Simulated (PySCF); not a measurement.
Isomers of C5H9FS, one GFN2-xTB conformer each. Single-point energies are computed at PBE0/pcSseg-1 (PySCF, gas phase, no added dispersion term), electronic only.

```tsv
SMILES	GFN2-xTB relative energy (kJ/mol)
CC/C(=C/F)SC	114.8
CCC[C@]1(F)CS1	67.9
C[C@@H]1CS[C@H](F)C1	0.0
```

Conformers: `[CH3:1][CH2:2]/[C:3](=[CH:4]/[F:5])[S:6][CH3:7]` with C1–C2–C3–C4 -99°, C2–C3–S6–C7 -168°; `[CH3:1][CH2:2][CH2:3][C@:4]1([F:5])[CH2:6][S:7]1` with C1–C2–C3–C4 65°, C2–C3–C4–F5 58°; `[CH3:1][C@@H:2]1[CH2:3][S:4][C@H:5]([F:6])[CH2:7]1` with C1–C2–C3–S4 -83°, C2–C3–S4–C5 -18°, C3–S4–C5–F6 112°, S4–C5–C7–C2 33°.

**Question.** What does PBE0/pcSseg-1 give for the same structures?

**Answer.** 
| SMILES | PBE0/pcSseg-1 E (Eh) | PBE0/pcSseg-1 (kJ/mol) | GFN2-xTB (kJ/mol) | point group |
| --- | --- | --- | --- | --- |
| C[C@@H]1CS[C@H](F)C1 | -693.46798 | 0.0 | 0.0 | C1 |
| CCC[C@]1(F)CS1 | -693.44323 | 65.0 | 67.9 | C1 |
| CC/C(=C/F)SC | -693.43004 | 99.6 | 114.8 | C1 |

Both levels put the same isomer lowest; measured from each level's own lowest isomer, the values differ by up to 15.2 kJ/mol (CC/C(=C/F)SC: 114.8 against 99.6). As drawn, the highest has a C=C bond outside aromatic rings, which the lowest lacks.

**Question.** Which frontier levels, dipoles and rotational constants go with these structures?

**Answer.** 
```
              SMILES  HOMO (eV, PBE0/pcSseg-1)  LUMO (eV)  dipole (D)     A, B, C (MHz)
C[C@@H]1CS[C@H](F)C1                     -6.72       0.84        2.77  2650, 2347, 1691
      CCC[C@]1(F)CS1                     -6.85       0.13        2.46  3952, 1371, 1299
        CC/C(=C/F)SC                     -6.08       0.50        0.81  2691, 1695, 1157
```

**Question.** As an exercise, what shares would exp(−E/RT) give at 2000 K from these electronic energies alone (no entropy, no degeneracies)?

**Answer.** RT = 16.629 kJ/mol: C[C@@H]1CS[C@H](F)C1 97.8 %, CCC[C@]1(F)CS1 2.0 %, CC/C(=C/F)SC 0.2 %.

Cost: 3 timed runs behind this (PBE0/pcSseg-1 NMR shielding; inputs of 16 atoms) took 21 to 76 s of wall time each, on one thread of Arm Neoverse V1 (where recorded). Some hosts were shared with other jobs.
